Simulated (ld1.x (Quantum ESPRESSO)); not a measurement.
# PBE PAW dataset for Si (Z = 14), non-relativistic all-electron reference.

Si, PAW, made with ld1.x (Quantum ESPRESSO) 7.5 (PBE, non-relativistic). Core [Ne], reference 3s2 3p2. Waves: 3s (bound): rcut 1.50, rcutus 1.80 bohr; 3s channel at 0.55 Ry: rcut 1.50, rcutus 1.80 bohr; 3p (bound): rcut 1.45, rcutus 1.60 bohr; 3p channel at 4.5 Ry: rcut 1.45, rcutus 1.60 bohr. Local part: all-electron potential smoothed inside 1.70 bohr (lloc = -1). Core correction: Bessel-smoothed model core inside 1.40 bohr. Augmentation charge: PSQ, radius 1.60 bohr.

All-electron outer shells of the reference configuration (PBE, non-relativistic, ld1.x):

```tsv
shell	level (eV)	outermost node (bohr)	outermost maximum (bohr)
2p	-95.59	–	0.39
3s	-10.77	0.72	1.80
3p	-4.09	0.72	2.17
```

(1) Is a potential produced?

Answers

(1) No. ld1.x (Quantum ESPRESSO) 7.5 stopped with "find_q: problem finding q": no Bessel wave vectors were found for the pseudised augmentation function at its matching radius.

Time and hardware: the run behind this lasted 0.09 s of wall time on one thread (processor not recorded).
